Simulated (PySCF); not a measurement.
## ³¹P chemical shifts

PySCF 2.14 calculation with geometry: GFN2-xTB and shieldings: GIAO PBE0/pcSseg-1; isolated molecule, rapidly exchanging positions averaged, non-relativistic, one computed conformer.

Shieldings were converted by a linear fit to measured shifts: ³¹P: δ = 270.09 − 0.828σ (rms 18.1 ppm, 64 shifts vs H3PO4, solution or neat liquid). A few per cent of atoms miss by over 2 rms, more outside the fitted compound classes.

Give the ³¹P shifts of `Cc1[nH]ncp1`, `PCP1CCCCCC1`, `C#CP(C)/C=C\[P@@H](=S)C#C`, `C=CN(C)[SiH2]P`.

Answers


| compound | environment | δ (ppm) |
| --- | --- | --- |
| Cc1[nH]ncp1 | phosphorus bonded to 2 C, in a 5-membered ring | 89.1 |
| [PH2:1][CH2:2][P:3]1[CH2:4][CH2:5][CH2:6][CH2:7][CH2:8][CH2:9]1 | P3: phosphorus bonded to 3 C, in a 7-membered ring | -27.8 |
| [PH2:1][CH2:2][P:3]1[CH2:4][CH2:5][CH2:6][CH2:7][CH2:8][CH2:9]1 | P1: phosphorus bonded to C, 2 H | -135.6 |
| [CH:1]#[C:2][P:3]([CH3:4])/[CH:5]=[CH:6]\[P@@H:7](=[S:8])[C:9]#[CH:10] | P7: phosphorus bonded to 2 C, S, H | -32.8 |
| [CH:1]#[C:2][P:3]([CH3:4])/[CH:5]=[CH:6]\[P@@H:7](=[S:8])[C:9]#[CH:10] | P3: phosphorus bonded to 3 C | -73.6 |
| C=CN(C)[SiH2]P | phosphorus bonded to Si, 2 H | -246.2 |

Time and hardware: 4 timed runs behind this (PBE0/pcSseg-1 NMR shielding; inputs of 11 to 25 atoms) needed 21 s to 2.7 min of wall time each, on one thread of various Arm Neoverse processors (where recorded). Some hosts were shared with other jobs, which can slow a run.
